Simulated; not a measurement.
Input (CCSD(T)/def2-SVPD):

Input:
```yaml
crystal:
  periodic: [false, false, false]
  atoms:
    - {symbol: Bi, position_ang: [0.00166892, 0.00094253, 0.19241609]}
    - {symbol: F, position_ang: [-1.45671306, -1.09899799, -0.57354187]}
    - {symbol: F, position_ang: [-0.22861908, 1.80233288, -0.59840566]}
    - {symbol: F, position_ang: [1.66994099, -0.71202713, -0.60255645]}
basis:
  gaussian:
    orbitals: def2-SVPD
total_charge: 1
magnetization: {spin_polarized: true, initial_magnetization: 1}
correlation: {method: ccsd_t, electrons: outside_noble_gas}
output: {forces: true}
```

End of the output:

```
cycle   9  -18.78565087 eV  change    1.1e-4 eV  update   6.2e-5
cycle  10  -18.78561934 eV  change    3.2e-5 eV  update   2.2e-5
cycle  11  -18.78561271 eV  change    6.6e-6 eV  update   9.3e-6
cycle  12  -18.78561016 eV  change    2.5e-6 eV  update   3.6e-6
cycle  13  -18.78561074 eV  change   -5.8e-7 eV  update   1.3e-6
cycle  14  -18.78561049 eV  change    2.5e-7 eV  update   4.8e-7
cycle  15  -18.78561067 eV  change   -1.8e-7 eV  update   2.2e-7
perturbative correction -0.58698381 eV, -0.0215712572 hartree
the calculation of the forces begins
Total energy: -13931.27228535 eV, -511.9648135311 hartree
Atom 0 at     0.001669     0.000943     0.192416 Å, force     0.005422     0.003062     0.625041 eV/Å
Atom 1 at    -1.456713    -1.098998    -0.573542 Å, force    -0.496157    -0.374308    -0.202231 eV/Å
Atom 2 at    -0.228619     1.802333    -0.598406 Å, force    -0.077918     0.613767    -0.210698 eV/Å
Atom 3 at     1.669941    -0.712027    -0.602556 Å, force     0.568654    -0.242521    -0.212112 eV/Å
Dipole moment:     0.006070     0.003428     0.699795 e Å
```
